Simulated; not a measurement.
C₄H₁₂Cl₂NiSe₂⁻, that is cis-NiCl2(SeMe2)2 with one electron more. Charge -1, multiplicity 2. Geometry PBE-D4/def2-SVP, that of the neutral singlet; atoms count from 1.

Cartesian coordinates in Å:
```
Ni 0.513 0.473 0.435
Cl 2.160 0.102 1.830
Cl 0.798 2.632 0.677
Se -1.264 0.839 -1.007
C -0.570 2.149 -2.292
C -2.395 2.086 0.001
H -0.021 2.911 -1.704
H -1.418 2.571 -2.864
H 0.116 1.606 -2.967
H -1.722 2.862 0.415
H -3.168 2.497 -0.676
H -2.867 1.505 0.815
Se 0.218 -1.805 0.122
C 0.159 -2.530 1.943
C 2.030 -2.422 -0.311
H 0.972 -2.036 2.510
H 0.272 -3.630 1.893
H -0.829 -2.265 2.364
H 2.711 -1.948 0.423
H 2.051 -3.528 -0.271
H 2.254 -2.070 -1.335
```

Single mean-field runs in def2-TZVP are fitted with def2-universal-jkfit.

(1) Estimate the Mulliken populations from the PBE0/def2-TZVP orbitals of the program.

(2) Where does the spin sit?

(3) And the Mayer bond orders between heavy atoms (over 0.3)?

## Answers

(1) 
| atom | charge (e) | spin (α − β) | d electrons |
| --- | --- | --- | --- |
| Ni1 | 0.17 | 0.80 | 8.93 |
| Cl2 | -0.61 | 0.07 | – |
| Cl3 | -0.61 | 0.07 | – |
| Se4 | 0.08 | 0.06 | – |
| C5 | -0.40 | -0.01 | – |
| C6 | -0.40 | -0.01 | – |
| H7 | 0.16 | 0.00 | – |
| H8 | 0.10 | 0.00 | – |
| H9 | 0.12 | 0.00 | – |
| H10 | 0.16 | 0.00 | – |
| H11 | 0.10 | 0.00 | – |
| H12 | 0.12 | 0.00 | – |
| Se13 | 0.08 | 0.06 | – |
| C14 | -0.40 | -0.01 | – |
| C15 | -0.40 | -0.01 | – |
| H16 | 0.16 | 0.00 | – |
| H17 | 0.10 | 0.00 | – |
| H18 | 0.12 | 0.00 | – |
| H19 | 0.16 | 0.00 | – |
| H20 | 0.10 | 0.00 | – |
| H21 | 0.12 | 0.00 | – |
Mulliken values depend strongly on the basis.

(2) Summed by element: Ni 0.80, Cl 0.13, Se 0.11, C -0.03, H -0.01, of 1 unpaired in all. Largest on single atoms: Ni1 0.80, Cl3 0.07, Cl2 0.07.

(3) Ni1–Cl2 0.55 (2.19 Å); Ni1–Cl3 0.55 (2.19 Å); Ni1–Se4 0.60 (2.32 Å); Ni1–Se13 0.60 (2.32 Å); Se4–C5 0.98 (1.96 Å); Se4–C6 0.98 (1.96 Å); Se13–C14 0.98 (1.96 Å); Se13–C15 0.98 (1.96 Å).
